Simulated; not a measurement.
A nucleus of charge 97.9 with 96 electrons, configuration [Rn] 5f9 7s1.

All-electron calculation, scalar-relativistic Kohn-Sham, r2SCAN, spin-polarised, spherical densities, finite nucleus; open shells are filled with parallel spins first (spin-orbit coupling, left out, can overturn this in heavy ions); meta-GGA in the generalised Kohn-Sham scheme; Fermi nuclear charge, rms radius 5.82 fm (estimated from 0.836 A^(1/3) + 0.57 fm). Program: a radial shooting solver on a logarithmic mesh with Libxc functionals.

Energy parts (hartree):
total: -32829.2193
kinetic: 39667.9312
electron-nucleus: -84014.9602
Hartree: 12046.4205
exchange-correlation: -528.6108

Orbitals (lengths in bohr, moments of r in powers of bohr; <r^-3> diverges for s and p1/2; r(max) is where P^2 peaks):
| orbital | occ. | eigenvalue (hartree) | <r> | r(max) | <r^-3> | <r^4> |
|---|---|---|---|---|---|---|
| 1s up | 1 | -4972.453 | 0.01242 | 0.007224 | - | 1.398e-07 |
| 1s down | 1 | -4972.453 | 0.01242 | 0.007224 | - | 1.398e-07 |
| 2s up | 1 | -954.5970 | 0.05206 | 0.04376 | - | 0.00001852 |
| 2s down | 1 | -954.5969 | 0.05206 | 0.04376 | - | 0.00001852 |
| 2p up | 3 | -774.7546 | 0.04942 | 0.03811 | 62210 | 0.00001805 |
| 2p down | 3 | -774.7542 | 0.04942 | 0.03811 | 62210 | 0.00001805 |
| 3s up | 1 | -246.8913 | 0.1345 | 0.1243 | - | 0.0006503 |
| 3s down | 1 | -246.8559 | 0.1344 | 0.1243 | - | 0.0006501 |
| 3p up | 3 | -197.5379 | 0.1402 | 0.1287 | 15490 | 0.0008167 |
| 3p down | 3 | -197.5003 | 0.1402 | 0.1287 | 15500 | 0.0008166 |
| 3d up | 5 | -158.5999 | 0.1280 | 0.1057 | 1615 | 0.0006379 |
| 3d down | 5 | -158.5711 | 0.1280 | 0.1057 | 1616 | 0.0006377 |
| 4s up | 1 | -65.97429 | 0.2893 | 0.2761 | - | 0.01270 |
| 4s down | 1 | -65.95778 | 0.2893 | 0.2761 | - | 0.01271 |
| 4p up | 3 | -49.84338 | 0.3140 | 0.2979 | 4215 | 0.01820 |
| 4p down | 3 | -49.83320 | 0.3141 | 0.2980 | 4211 | 0.01820 |
| 4d up | 5 | -34.94146 | 0.3250 | 0.3005 | 406.0 | 0.02253 |
| 4d down | 5 | -34.92835 | 0.3250 | 0.3006 | 405.7 | 0.02250 |
| 4f up | 7 | -19.70159 | 0.3163 | 0.2585 | 92.82 | 0.02363 |
| 4f down | 7 | -19.67252 | 0.3163 | 0.2587 | 92.78 | 0.02356 |
| 5s up | 1 | -15.63955 | 0.5932 | 0.5664 | - | 0.2157 |
| 5s down | 1 | -15.54271 | 0.5915 | 0.5653 | - | 0.2131 |
| 5p up | 3 | -10.54980 | 0.6700 | 0.6319 | 1047 | 0.3603 |
| 5p down | 3 | -10.41564 | 0.6678 | 0.6301 | 1060 | 0.3561 |
| 5d up | 5 | -5.50382 | 0.7749 | 0.7055 | 84.94 | 0.6972 |
| 5d down | 5 | -5.34325 | 0.7731 | 0.7032 | 85.96 | 0.6962 |
| 6s up | 1 | -2.82651 | 1.292 | 1.186 | - | 4.988 |
| 6s down | 1 | -2.70503 | 1.309 | 1.194 | - | 5.281 |
| 6p up | 3 | -1.58803 | 1.605 | 1.425 | 170.9 | 12.63 |
| 6p down | 3 | -1.50782 | 1.624 | 1.440 | 162.0 | 13.03 |
| 5f up | 7 | -0.89277 | 1.126 | 0.8657 | 10.29 | 4.887 |
| 5f down | 2 | -0.74106 | 1.156 | 0.8667 | 10.00 | 5.810 |
| 7s up | 1 | -0.61902 | 3.216 | 2.915 | - | 187.9 |
| 7s down | 0 | -0.52797 | 3.358 | 2.971 | - | 248.8 |

The highest occupied level is 7s up at -16.844 eV. Spin moment in Bohr magnetons: 6. The electron density at the nucleus is 1.142e+07 e/bohr^3 (large components only).

Run time: the calculation behind this took 0.23 s (wall time) on one thread (processor not recorded).
